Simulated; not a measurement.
Results of a calculation; reference values are marked as such.
All-electron atom: neutral livermorium in [Rn] 5f14 6d10 7s1.75 7p4.25 (fractional occupations, a model configuration).

Level of theory: Dirac Kohn-Sham, BP86, spin-unpolarised, spherical densities, finite nucleus; open shells are shared between the two j in proportion to 2j + 1; Fermi nuclear charge, rms radius 6.12 fm (estimated from 0.836 A^(1/3) + 0.57 fm) (a radial shooting solver on a logarithmic mesh with Libxc functionals).

Energy parts (Ry):
part                        energy
total                 -104486.7649
kinetic                155836.0951
electron-nucleus      -295485.9262
Hartree                 36685.4544
exchange-correlation    -1522.3881

Orbitals (lengths in bohr, moments of r in powers of bohr; <r^-3> diverges for s and p1/2; r(90%) holds 90 % of the orbital's charge):
| orbital | occ. | eigenvalue (Ry) | r(90%) | <r^2> | <1/r> | <r^-3> |
|---|---|---|---|---|---|---|
| 1s1/2 | 2 | -15508.11 | 0.0176 | 0.0001238 | 204.4 | - |
| 2s1/2 | 2 | -3208.502 | 0.0610 | 0.001743 | 55.60 | - |
| 2p1/2 | 2 | -3140.545 | 0.0509 | 0.001095 | 57.03 | - |
| 2p3/2 | 4 | -2161.384 | 0.0699 | 0.002242 | 30.00 | 85140 |
| 3s1/2 | 2 | -867.4497 | 0.149 | 0.01164 | 19.23 | - |
| 3p1/2 | 2 | -831.2642 | 0.141 | 0.01005 | 19.46 | - |
| 3p3/2 | 4 | -593.0306 | 0.176 | 0.01603 | 12.29 | 23570 |
| 3d3/2 | 4 | -533.5201 | 0.155 | 0.01168 | 12.19 | 4280 |
| 3d5/2 | 6 | -494.8197 | 0.164 | 0.01317 | 11.21 | 2751 |
| 4s1/2 | 2 | -252.7556 | 0.309 | 0.05236 | 8.117 | - |
| 4p1/2 | 2 | -234.3463 | 0.305 | 0.05034 | 8.098 | - |
| 4p3/2 | 4 | -165.6629 | 0.368 | 0.07410 | 5.672 | 7030 |
| 4d3/2 | 4 | -136.4705 | 0.363 | 0.06986 | 5.504 | 1258 |
| 4d5/2 | 6 | -125.8498 | 0.379 | 0.07645 | 5.154 | 777.1 |
| 4f5/2 | 6 | -87.65973 | 0.360 | 0.06462 | 4.946 | 213.9 |
| 4f7/2 | 8 | -84.49843 | 0.367 | 0.06749 | 4.816 | 192.1 |
| 5s1/2 | 2 | -68.36058 | 0.595 | 0.2000 | 3.752 | - |
| 5p1/2 | 2 | -59.86997 | 0.606 | 0.2053 | 3.668 | - |
| 5p3/2 | 4 | -39.69067 | 0.728 | 0.2972 | 2.730 | 2061 |
| 5d3/2 | 4 | -27.18033 | 0.776 | 0.3298 | 2.532 | 337.6 |
| 5d5/2 | 6 | -24.40253 | 0.811 | 0.3608 | 2.387 | 204.1 |
| 5f5/2 | 6 | -9.47058 | 0.947 | 0.4654 | 2.045 | 43.78 |
| 5f7/2 | 8 | -8.84375 | 0.969 | 0.4874 | 1.991 | 38.69 |
| 6s1/2 | 2 | -13.89054 | 1.18 | 0.7941 | 1.701 | - |
| 6p1/2 | 2 | -10.64504 | 1.26 | 0.8856 | 1.598 | - |
| 6p3/2 | 4 | -6.03507 | 1.57 | 1.371 | 1.198 | 442.8 |
| 6d3/2 | 4 | -2.18021 | 1.99 | 2.099 | 0.9608 | 51.76 |
| 6d5/2 | 6 | -1.76932 | 2.14 | 2.402 | 0.8931 | 29.48 |
| 7s1/2 | 1.75 | -1.57527 | 2.82 | 4.339 | 0.6663 | - |
| 7p1/2 | 1.41667 | -0.80024 | 3.43 | 6.186 | 0.5563 | - |
| 7p3/2 | 2.83333 | -0.32097 | 4.98 | 12.63 | 0.3793 | 37.03 |

The highest occupied level is 7p3/2 at -4.367 eV. The density falls to 0.001 e/bohr^3 at r = 4.96 bohr. Summed over all electrons, <r^2> = 98.38 bohr^2, which gives a Langevin (diamagnetic) susceptibility term of -77.9 x 10^-6 cm^3/mol. The electron density at the nucleus is 5.053e+07 e/bohr^3.

Time and hardware: the calculation behind this took 0.22 s of wall time on one thread (processor not recorded).
